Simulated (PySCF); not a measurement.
Method: PySCF 2.14.0 with PBE0-D3(BJ)/def2-TZVP. All species are isolated molecules in the gas phase. One relaxed conformer stands for a flexible species; it need not be the lowest. Excitations are Tamm–Dancoff values on a coarser integration grid. The basis has no diffuse functions, so Rydberg states are missing or too high.

Reference species (SMILES): `CSSSS` (neutral, multiplicity 1).

```json
{
  "HOMO": "-6.90 eV",
  "T1 excitation (TDA)": "3.74 eV"
}
```

Changed species: `SSCSS`.

### Question
What does the change do to the HOMO and T1 excitation (TDA)?

### Answer
the HOMO drops by 0.24 eV, to -7.14 eV; the T1 excitation (TDA) increases by 0.34 eV, to 4.08 eV.
